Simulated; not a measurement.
Ac2+, 87 electrons, occupied as [Rn] 7s1 (the NIST ground configuration).

Calculated with a radial shooting solver on a logarithmic mesh with Libxc functionals: scalar-relativistic Kohn-Sham, r2SCAN, spin-unpolarised, spherical densities, finite nucleus; meta-GGA in the generalised Kohn-Sham scheme; Fermi nuclear charge, rms radius 5.6697 fm.

Energy parts (eV):
| part | energy |
|---|---|
| total | -699167.14 |
| kinetic | 810798.90 |
| electron-nucleus | -1758769.40 |
| Hartree | 260906.85 |
| exchange-correlation | -12103.49 |

Orbitals (lengths in bohr, moments of r in powers of bohr; <r^-3> diverges for s and p1/2):
| orbital | occ. | eigenvalue (eV) | <r^-3> |
|---|---|---|---|
| 1s | 2 | -107128.0 | - |
| 2s | 2 | -19824.12 | - |
| 2p | 6 | -16655.39 | 41320 |
| 3s | 2 | -4968.469 | - |
| 3p | 6 | -4077.611 | 9917 |
| 3d | 10 | -3261.283 | 1131 |
| 4s | 2 | -1253.640 | - |
| 4p | 6 | -961.1307 | 2555 |
| 4d | 10 | -651.0606 | 263.8 |
| 4f | 14 | -318.0471 | 57.58 |
| 5s | 2 | -281.0584 | - |
| 5p | 6 | -192.9289 | 566.4 |
| 5d | 10 | -95.9203 | 46.50 |
| 6s | 2 | -55.5659 | - |
| 6p | 6 | -34.4571 | 91.64 |
| 7s | 1 | -14.3672 | - |
| 6d | 0 | -13.9644 | 4.568 |
| 7p | 0 | -9.7419 | 16.21 |

The highest occupied level is 7s at -14.367 eV. The density falls to 0.001 e/bohr^3 at r = 4.57 bohr. For comparison, the ionisation energy in NIST's Atomic Spectra Database is 17.44 eV (semi-empirical). In exact Kohn-Sham theory the highest level is minus the ionisation energy, but local and semilocal functionals leave it too shallow, through self-interaction and a potential that decays too fast; potentials with the right tail come closer.

Beside tabulated values, note that spin-unpolarised runs miss the spin-polarisation part of the exchange energy of open shells, and scalar-relativistic runs lack spin-orbit coupling.

Timing: the run behind this needed 0.17 s on one thread (processor not recorded).
